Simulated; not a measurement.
A set of 12 reactions (redistribution), with CCSD(T)/CBS values in kJ/mol:

```tsv
reaction	ΔE
`[NH2][Mg][Br]` + `[BH2][GeH]([CH3])[F]` → `[F][Mg][Br]` + `[BH2][GeH]([CH3])[NH2]`	-53.2
`[SiH3][AlH][GeH3]` + `CS[SiH2]BCl` → `C[S][AlH][GeH3]` + `[SiH3][SiH2]BCl`	-64.9
`O[Si]1(O)CO1` + `[F][Ge][SH]` → `O[Si]1(S)CO1` + `[OH][Ge][F]`	40.1
`[OH][Hf]([Cl])([Cl])[SeH]` + `F[SiH]1[CH2][AlH]1` → `[SeH][SiH]1[CH2][AlH]1` + `[OH][Hf]([F])([Cl])[Cl]`	-17.7
`[SiH3][O][Mg][Cl]` + `C[O][V](=[O])([OH])[F]` → `C[O][Mg][O][SiH3]` + `[O]=[V]([OH])([F])[Cl]`	82.3
`[SiH3][SiH2][SnH3]` + `CO[SiH2]S` → `[SiH3][SiH2]O[SiH2]S` + `[CH3][SnH3]`	-148.7
`F[Si]O[SiH3]` + `C[S][Sn][SH]` → `CS[Si]O[SiH3]` + `[F][Sn][SH]`	88.0
`C[SiH](N)O[SiH3]` + `F[CH]([AlH2])[SiH3]` → `N[SiH]([SiH3])O[SiH3]` + `C[CH](F)[AlH2]`	44.5
`[SH][GaH][Cl]` + `[GeH][Br]` → `[Cl][GaH][Br]` + `[SH][GeH]`	-11.9
`[F][AlH][SbH2]` + `CC(C)O[SiH3]` → `[F][AlH][O][SiH3]` + `C[CH](C)[SbH2]`	-144.4
`C[BH][Al]([OH])[F]` + `[SiH3]C[SeH]` → `[OH][Al]([F])[CH2][SeH]` + `CB[SiH3]`	-21.5
`C[Se]B(F)Cl` + `BCCl` → `B[Se]C` + `FB(Cl)CCl`	-33.4
```

Isolated molecules relaxed with PBE0-D4/def2-TZVP; ΔE leaves out vibrations. CCSD(T)/CBS adds triple-zeta CCSD(T) − MP2 to the extrapolated MP2 energy (def2 sets, frozen cores). This one scheme is used for every species. DFT in def2-TZVPP. B3LYP here is the variant with VWN-RPA as its local correlation; programs differ in this. def2 core potentials past Kr. For Br, Ga, Ge, Hf, Mg, Sb, Se, Sn, V outer-core shells are correlated without core-valence functions, which leaves a few kJ/mol of doubt a bond. Scalar relativity is left out up to krypton. Each species was taken in one conformer, which may not be the lowest. Close contacts that the SMILES don't draw, and that count in the energies: Se···Al 2.74 Å in `[OH][Al]([F])[CH2][SeH]`.

**Question.** Give the mean, mean absolute and largest difference (level minus CCSD(T)/CBS, kJ/mol) for: PBE-D4, PBE0-D4, B3LYP-D4, ωB97X-V, HF/def2-TZVPP, MP2/def2-TZVPP, SCS-MP2/def2-TZVPP, CCSD/def2-TZVPP, CCSD(T)/def2-TZVPP, HF/def2-QZVPP, MP2/def2-QZVPP, SCS-MP2/def2-QZVPP, HF/CBS(def2), CCSD/CBS(def2). (Estimate.)

**Answer.** Computed: 
| level | mean | mean absolute | largest |
| --- | --- | --- | --- |
| PBE-D4 | -0.4 | 8.7 | 23.5 |
| PBE0-D4 | 1.0 | 6.3 | 20.6 |
| B3LYP-D4 | 0.4 | 3.2 | -7.3 |
| ωB97X-V | 0.7 | 5.5 | 12.2 |
| HF/def2-TZVPP | 5.3 | 6.0 | 11.4 |
| MP2/def2-TZVPP | -2.9 | 5.2 | -17.4 |
| SCS-MP2/def2-TZVPP | -2.0 | 4.2 | -14.9 |
| CCSD/def2-TZVPP | 0.5 | 1.3 | 4.2 |
| CCSD(T)/def2-TZVPP | -0.3 | 1.3 | -3.2 |
| HF/def2-QZVPP | 4.9 | 5.9 | 12.5 |
| MP2/def2-QZVPP | -2.8 | 5.5 | -18.2 |
| SCS-MP2/def2-QZVPP | -2.1 | 4.2 | -15.6 |
| HF/CBS(def2) | 4.9 | 5.8 | 12.7 |
| CCSD/CBS(def2) | 0.8 | 1.0 | 1.9 |

The largest T1 diagnostic in the set is 0.032, for `[O]=[V]([OH])([F])[Cl]` (customary mark 0.02).

CCSD(T)/CBS is a level of theory with its own doubt, and the functionals carry their triple-zeta basis error, so these figures describe this set and don't rank the functionals.

Wall times of runs on species here (3 to 15 atoms): PBE-D4/def2-TZVPP single point (48 runs), 0.55 to 12 s each on 2 to 4 threads, plus one NVIDIA H100 GPU for 3 of the runs; B3LYP-D4/def2-TZVPP single point (48 runs), 0.7 to 19 s each on 2 to 4 threads, plus one NVIDIA H100 GPU for 3 of the runs; wB97X-V/def2-TZVPP single point (48 runs), 1.3 to 29 s each on 2 to 4 threads, plus one NVIDIA H100 GPU for 3 of the runs; MP2/def2-QZVPP single point (38 runs), 3.5 to 69 s each on 2 to 4 threads, plus one NVIDIA H100 GPU for 4 of the runs; PBE0-D4/def2-TZVP relaxation (48 runs), 4.1 s to 2.2 min each on 2 to 4 threads, plus one NVIDIA H100 GPU for 6 of the runs; PBE0-D4/def2-TZVP vibrational analysis (38 runs), 10 s to 7.1 min each on 2 to 4 threads, plus one NVIDIA H100 GPU for 2 of the runs. They ran on various AMD EPYC, Arm Neoverse and Intel Xeon processors (where recorded). Some hosts and some GPUs were shared with other jobs. The program was a development build.
